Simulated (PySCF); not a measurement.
Run record: excited-state job, (2-hydroxypropyl)methylphenylphosphine sulfide (`C[C@@H](C[P@@](=S)(C)c1ccccc1)O`).

Computed with TDDFT CAM-B3LYP/def2-SVPD, vertical, gas phase, core orbitals frozen in the response (PySCF 2.14.0, density-fitted response routines). Geometry: PBE0-D3(BJ)/def2-SVP. The command runs a driver script over a list of jobs; the input below is this job's line of settings and its coordinates in Å.

Command:
```bash
OMP_NUM_THREADS=1 python probes_run.py task.json out
```

Input:
```
{"job": {"kind": "uv", "xc": "CAM-B3LYP", "basis": "def2-SVPD", "ip": false}, "charge": 0, "multiplicity": 1}
C      3.517750     1.127500     0.054466
C      2.215999     0.583470    -0.510508
O      1.218032     1.578761    -0.553781
C      1.653633    -0.553474     0.323873
P      0.190593    -1.334571    -0.467216
C     -0.129049    -2.794519     0.574770
S      0.477904    -1.769214    -2.354681
C     -1.234700    -0.239276    -0.149348
C     -2.002863     0.197741    -1.228992
C     -3.105528     1.021535    -1.011848
C     -3.442701     1.412018     0.283021
C     -2.675967     0.977238     1.364524
C     -1.574649     0.152799     1.149907
H      3.899083     1.941966    -0.581033
H      3.358784     1.532444     1.065804
H      4.293567     0.348052     0.102430
H      2.392839     0.173961    -1.524077
H      1.349264     2.110493    -1.344042
H      2.402257    -1.352748     0.440462
H      1.375080    -0.190999     1.327907
H     -0.231778    -2.522928     1.635918
H     -1.055641    -3.267594     0.222116
H      0.703072    -3.500794     0.445910
H     -1.714794    -0.121458    -2.235065
H     -3.705073     1.360864    -1.860035
H     -4.307118     2.058653     0.452532
H     -2.936528     1.283760     2.380374
H     -0.979754    -0.176637     2.006458
```

Estimate the output.

```
coarse grid: 24496 points
cycle   1  E = -1203.8096482587  dE =  2.235e+00  |g| = 7.478e-01  |ddm| = 2.675e+01
cycle   2  E = -1203.7927525795  dE =  1.690e-02  |g| = 8.638e-01  |ddm| = 4.531e+00
cycle   3  E = -1203.9481445086  dE = -1.554e-01  |g| = 9.410e-02  |ddm| = 2.331e+00
cycle   4  E = -1203.9498452300  dE = -1.701e-03  |g| = 4.146e-02  |ddm| = 4.473e-01
cycle   5  E = -1203.9502577558  dE = -4.125e-04  |g| = 1.131e-02  |ddm| = 1.819e-01
cycle   6  E = -1203.9502882817  dE = -3.053e-05  |g| = 4.260e-03  |ddm| = 5.457e-02
cycle   7  E = -1203.9502929383  dE = -4.657e-06  |g| = 8.626e-04  |ddm| = 1.572e-02
final grid: 227544 points
cycle   8  E = -1204.1240894945  dE = -6.372e-05  |g| = 4.327e-03  |ddm| = 3.138e-01
cycle   9  E = -1204.1240906233  dE = -1.129e-06  |g| = 4.004e-03  |ddm| = 4.147e-02
cycle  10  E = -1204.1240945104  dE = -3.887e-06  |g| = 4.347e-04  |ddm| = 1.820e-02
cycle  11  E = -1204.1240945380  dE = -2.760e-08  |g| = 2.811e-04  |ddm| = 2.242e-03
cycle  12  E = -1204.1240945550  dE = -1.702e-08  |g| = 4.775e-05  |ddm| = 1.140e-03
cycle  13  E = -1204.1240945556  dE = -6.085e-10  |g| = 1.594e-05  |ddm| = 2.076e-04
converged SCF energy = -1204.1240945556

Static polarisability (au): isotropic 166.445, principal 140.308 164.570 194.457

Singlet excitations
state   eV       nm        f      main configurations
  1   5.2122    237.9   0.00071   H-1->L 0.91
  2   5.2656    235.5   0.00884   H->L 0.58, H-3->L 0.15, H-2->L+1 0.11
  3   5.4332    228.2   0.01002   H->L 0.34, H-3->L 0.28, H-2->L+1 0.18
  4   5.8741    211.1   0.00527   H-1->L+1 0.89
  5   5.9069    209.9   0.04950   H->L+2 0.45, H->L+5 0.24, H->L+6 0.17
  6   5.9156    209.6   0.01515   H->L+1 0.38, H-2->L 0.33, H-3->L+1 0.10
  7   5.9721    207.6   0.06808   H-1->L+2 0.44, H-1->L+5 0.25, H-1->L+6 0.19
  8   6.0545    204.8   0.08247   H->L+1 0.54, H-2->L 0.22, H-3->L 0.09
  9   6.3972    193.8   0.01776   H->L+6 0.45, H->L+2 0.33
 10   6.4742    191.5   0.02332   H-1->L+6 0.45, H-1->L+2 0.33

Triplet excitations (Tamm-Dancoff, eV): 4.0063 4.6375 4.7450 5.1070
```

The SCF starts on a coarse grid where the log names one; the energy can jump when the final grid takes over, and dE then counts from the start density on the new grid. H and L stand for HOMO and LUMO; the number after each pair is its weight.

Which computed singlet has the largest oscillator strength, and what do all of them sum to?

State 8 at 6.05 eV (205 nm), f = 0.082; the 10 states sum to 0.281.

In short: HOMO -7.54 eV, LUMO 0.21 eV; lowest singlet 5.21 eV; lowest triplet 4.01 eV (Tamm–Dancoff); mean polarisability 166.4 au.

Time: 4.7 min wall; peak memory 2.8 GiB. Hardware: an Intel Xeon 6975P-C with one thread, on a shared host.

One conformer stands for the species.
Labels such as C1 count atoms from 1, the log's own numbers from 0.
